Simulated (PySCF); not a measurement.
**Atomic charges against the basis set**

Species: C5H6F2.
Bonds: C1–C2, C2–F3, C2–F4, C2–C5, C5–C6 (double), C6–C7, C5–C7. Hydrogens: H8, H9, H10 on C1; H11 on C6; H12, H13 on C7.

PBE0 throughout (PySCF), one geometry, spherical d and f functions. One conformer (not necessarily the lowest) at the PBE0-D3(BJ)/def2-SVP geometry, without solvent, vibrations or thermal averaging. Atoms taken as equivalent share a column and are averaged. The first 7 of 9 kinds of atom are listed.

Mulliken charges (e):

```json
{"basis": "STO-3G", "functions": "41", "C1": "-0.257", "C2": "+0.230", "F3/F4": "-0.110", "C5": "-0.044", "C6": "-0.098", "C7": "-0.150", "H8/H9/H10": "+0.095"}
{"basis": "6-31G", "functions": "75", "C1": "-0.521", "C2": "+0.494", "F3/F4": "-0.314", "C5": "-0.015", "C6": "-0.117", "C7": "-0.348", "H8/H9/H10": "+0.198"}
{"basis": "pcSseg-0", "functions": "75", "C1": "-0.647", "C2": "+0.607", "F3/F4": "-0.354", "C5": "-0.178", "C6": "-0.187", "C7": "-0.416", "H8/H9/H10": "+0.258"}
{"basis": "6-31G*", "functions": "110", "C1": "-0.604", "C2": "+0.679", "F3/F4": "-0.333", "C5": "+0.045", "C6": "-0.192", "C7": "-0.395", "H8/H9/H10": "+0.202"}
{"basis": "cc-pVDZ", "functions": "128", "C1": "-0.055", "C2": "+0.227", "F3/F4": "-0.199", "C5": "+0.055", "C6": "-0.119", "C7": "-0.021", "H8/H9/H10": "+0.064"}
{"basis": "def2-SVP", "functions": "128", "C1": "-0.064", "C2": "+0.377", "F3/F4": "-0.222", "C5": "+0.029", "C6": "-0.217", "C7": "-0.053", "H8/H9/H10": "+0.067"}
{"basis": "aug-cc-pVDZ", "functions": "215", "C1": "+0.159", "C2": "+1.187", "F3/F4": "-0.569", "C5": "+0.127", "C6": "+0.348", "C7": "+0.658", "H8/H9/H10": "-0.046"}
{"basis": "6-311+G(2d,p)", "functions": "225", "C1": "-0.533", "C2": "+0.454", "F3/F4": "-0.271", "C5": "+0.202", "C6": "-0.079", "C7": "-0.416", "H8/H9/H10": "+0.177"}
{"basis": "def2-TZVP", "functions": "253", "C1": "-0.388", "C2": "+0.389", "F3/F4": "-0.182", "C5": "-0.069", "C6": "-0.154", "C7": "-0.218", "H8/H9/H10": "+0.140"}
{"basis": "cc-pVTZ", "functions": "294", "C1": "-0.299", "C2": "+0.417", "F3/F4": "-0.188", "C5": "-0.010", "C6": "-0.194", "C7": "-0.200", "H8/H9/H10": "+0.111"}
{"basis": "IGLO-III", "functions": "305", "C1": "-0.376", "C2": "+0.310", "F3/F4": "-0.212", "C5": "+0.045", "C6": "-0.102", "C7": "-0.220", "H8/H9/H10": "+0.147"}
```

IAO charges (e):

```csv
basis,functions,C1,C2,F3/F4,C5,C6,C7,H8/H9/H10
STO-3G,41,-0.429,+0.297,-0.134,-0.053,-0.115,-0.256,+0.148
6-31G,75,-0.464,+0.524,-0.285,-0.030,-0.134,-0.282,+0.171
pcSseg-0,75,-0.460,+0.518,-0.277,-0.040,-0.126,-0.283,+0.168
6-31G*,110,-0.446,+0.572,-0.296,-0.030,-0.135,-0.263,+0.161
cc-pVDZ,128,-0.447,+0.571,-0.296,-0.029,-0.138,-0.264,+0.161
def2-SVP,128,-0.436,+0.569,-0.298,-0.027,-0.132,-0.256,+0.158
aug-cc-pVDZ,215,-0.454,+0.576,-0.307,-0.025,-0.141,-0.272,+0.166
"6-311+G(2d,p)",225,-0.455,+0.574,-0.307,-0.025,-0.140,-0.273,+0.167
def2-TZVP,253,-0.457,+0.582,-0.308,-0.026,-0.141,-0.273,+0.167
cc-pVTZ,294,-0.458,+0.581,-0.306,-0.025,-0.142,-0.274,+0.166
IGLO-III,305,-0.457,+0.577,-0.307,-0.025,-0.141,-0.274,+0.167
```

Some averages cover members that differ in this geometry, most widely: H8/H9/H10, Mulliken in aug-cc-pVDZ -0.077 to -0.021 e.

Which scheme is steadiest as the basis changes?

Largest range over the bases for any column: IAO 0.28 e, Mulliken 1.07 e. IAO charges move least and Mulliken charges most, counted in e. Without the minimal STO-3G basis the ranges are IAO 0.06, Mulliken 1.07 e.

How much do the charges still move between the two largest bases, cc-pVTZ and IGLO-III?

At most, over all atoms: Mulliken 0.107 e, IAO 0.004 e.

What do the same runs give for the total energy, the frontier levels and the dipole moment?

```
        basis  energy (Eh)  HOMO (eV)  LUMO (eV)  μ (D)
       STO-3G    -388.0899      -5.26       3.08   1.00
        6-31G    -393.2096      -7.47      -0.09   2.32
     pcSseg-0    -392.4022      -7.84      -0.46   2.32
       6-31G*    -393.3082      -7.29       0.09   1.81
      cc-pVDZ    -393.3376      -7.40      -0.12   1.88
     def2-SVP    -393.0263      -7.50      -0.23   1.97
  aug-cc-pVDZ    -393.3666      -7.52      -0.48   2.10
6-311+G(2d,p)    -393.4377      -7.54      -0.49   2.15
    def2-TZVP    -393.4757      -7.52      -0.38   2.04
      cc-pVTZ    -393.4593      -7.49      -0.31   1.97
     IGLO-III    -393.4817      -7.53      -0.45   2.09
```

The dipole is fixed by the density alone, so its range of 1.32 D shows that the density itself changes with the basis, not only its division among atoms.

Time and hardware: 11 timed runs behind this (inputs of 13 atoms) needed 3.5 to 80 s of wall time each (median 22 s), on one thread of Arm Neoverse N1 or Arm Neoverse V2. For example: PBE0/STO-3G NMR shielding, 3.5 s; PBE0/pcSseg-0 NMR shielding, 11 s; PBE0/def2-SVP NMR shielding, 20 s; PBE0/aug-cc-pVDZ NMR shielding, 48 s; PBE0/def2-TZVP NMR shielding, 64 s; PBE0/IGLO-III NMR shielding, 80 s. The times give a sense of scale, and aren't a controlled comparison. The hosts were shared, so the times are rough.
